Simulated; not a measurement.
All-electron atom: Po in [Hg] 6p(up 2.75, down 1.25) (fractional occupations, a model configuration). All-electron calculation, scalar-relativistic Kohn-Sham, r2SCAN, spin-polarised, spherical densities, finite nucleus; meta-GGA in the generalised Kohn-Sham scheme; Fermi nuclear charge, rms radius 5.5628 fm. Program: a radial shooting solver on a logarithmic mesh with Libxc functionals.

Unscreened Slater integrals over Kohn-Sham orbitals (hartree). They are taken over the spin-up orbitals.

| integral | value |
|---|---|
| F0(6p,6p) | 0.32525 |
| F2(6p,6p) | 0.17372 |
| F0(6p,6s) | 0.36600 |
| G1(6p,6s) | 0.21999 |
| F0(6p,5d) | 0.40709 |
| F2(6p,5d) | 0.11993 |
| G1(6p,5d) | 0.042841 |
| G3(6p,5d) | 0.036681 |
| F0(6s,6s) | 0.43315 |
| F0(6s,5d) | 0.51769 |
| G2(6s,5d) | 0.099680 |
| F0(5d,5d) | 0.76724 |
| F2(5d,5d) | 0.40205 |
| F4(5d,5d) | 0.26950 |

Derived for the open shells (J is the average intra-shell exchange parameter used in DFT+U). 6p: J = F2/5 = 0.03474 hartree.

The run behind this took 0.28 s of wall time on one thread (processor not recorded).
